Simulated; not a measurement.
Results of a calculation; reference values are marked as such.
The strontium ion Sr4+, 34 electrons, occupied as [Ar] 3d9 4s2 4p5 (not the ground configuration). Level of theory: scalar-relativistic Kohn-Sham, r2SCAN, spin-polarised, spherical densities, finite nucleus; open shells are filled with parallel spins first (spin-orbit coupling, left out, can overturn this in heavy ions); meta-GGA in the generalised Kohn-Sham scheme; Fermi nuclear charge, rms radius 4.224 fm (a radial shooting solver on a logarithmic mesh with Libxc functionals).

Unscreened Slater integrals over Kohn-Sham orbitals (cm^-1). They are taken over the spin-up orbitals. Empty in this configuration: 4d.

integral    value
F0(4p,4p)  141720
F2(4p,4p)   75434
F0(4p,4s)  148130
G1(4p,4s)  101110
F0(4p,3d)  182360
F2(4p,3d)   42310
G1(4p,3d)   13814
G3(4p,3d)   13223
F0(4p,4d)  124780
F2(4p,4d)   63027
G1(4p,4d)   78609
G3(4p,4d)   48554
F0(4s,4s)  155710
F0(4s,3d)  197470
G2(4s,3d)   16632
F0(4s,4d)  128860
G2(4s,4d)   56955
F0(3d,3d)  413350
F2(3d,3d)  202310
F4(3d,3d)  128250
F0(3d,4d)  150520
F2(3d,4d)   28498
F4(3d,4d)   12462
G0(3d,4d)  9755.8
G2(3d,4d)   10770
G4(3d,4d)  8049.2
F0(4d,4d)  113130
F2(4d,4d)   58681
F4(4d,4d)   39042

Derived for the open shells (J is the average intra-shell exchange parameter used in DFT+U). 3d: Racah B = F2/49 - 5 F4/441 = 2675 cm^-1, C = 35 F4/441 = 10180 cm^-1, C/B = 3.81, F4/F2 = 0.634, J = (F2 + F4)/14 = 23610 cm^-1. 4p: J = F2/5 = 15090 cm^-1.

The run behind this took 0.23 s of wall time on one thread (processor not recorded).
